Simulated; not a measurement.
The gradient vanishes at this geometry of C2H7OSi (point group C1).

```xyz
11

C     -1.4844    -0.5999    -0.1370
Si    -0.0980     0.6481    -0.2845
C      1.5509    -0.0183     0.3562
O     -0.3261     1.9686     0.6970
H     -1.2940    -1.4570    -0.7892
H     -1.5861    -0.9607     0.8885
H     -2.4371    -0.1592    -0.4386
H      0.0484     1.0624    -1.7055
H      1.4701    -0.3240     1.3995
H      2.3386     0.7288     0.2633
H      1.8178    -0.8889    -0.2498
```
Charge 0, spin multiplicity 2.

Problem. Is this stationary point a minimum or a saddle point for B3LYP (VWN5)/def2-TZVP, unrestricted? Give the evidence from the Hessian.

Solution. Minimum. Modes (cm⁻¹): 133, 150, 187, 210, 260, 614, 622, 646, 696, 702, 818, 854, 878, 935, 1253, 1281, 1439, 1452, 1455, 1467, 2189, 3025, 3030, 3094, 3106, 3108, 3132. At this point <S²> = 0.75.
